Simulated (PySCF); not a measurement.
Stepwise substitution at one centre (B CH3-SiH3). All species are isolated molecules in the gas phase. Strings in code marks are SMILES.

The T1 excitation (TDA) from two functionals at the same geometries (PBE0-D3(BJ)/def2-TZVP), both in PySCF: PBE-D3(BJ)/def2-TZVP and TPSSh-D3(BJ)/def2-TZVP. Excitations are Tamm–Dancoff values on a coarser integration grid. The basis has no diffuse functions, so Rydberg states are missing or too high.

```
species                                                TPSSh-D3(BJ)/def2-TZVP (eV)
-----------------------------------------------------  ---------------------------
0 of 3 CH3 replaced by SiH3                                                   5.89
1 of 3 CH3 replaced by SiH3                                                   3.82
2 of 3 CH3 replaced by SiH3 (`[SiH3]B([SiH3])C`)                              2.82
3 of 3 CH3 replaced by SiH3 (`[SiH3]B([SiH3])[SiH3]`)                         2.54
```

Task: What does PBE-D3(BJ)/def2-TZVP give for each?

Result: 
- 0 of 3 CH3 replaced by SiH3: 5.57
- 1 of 3 CH3 replaced by SiH3: 3.61
- 2 of 3 CH3 replaced by SiH3 (`[SiH3]B([SiH3])C`): 2.64
- 3 of 3 CH3 replaced by SiH3 (`[SiH3]B([SiH3])[SiH3]`): 2.36
Over these rows, drawn at random from the members with no instability flagged (it was tested for open shells, ions and some series alone), PBE minus TPSSh-D3(BJ): mean -0.22 eV, from -0.32 eV to -0.18 eV.
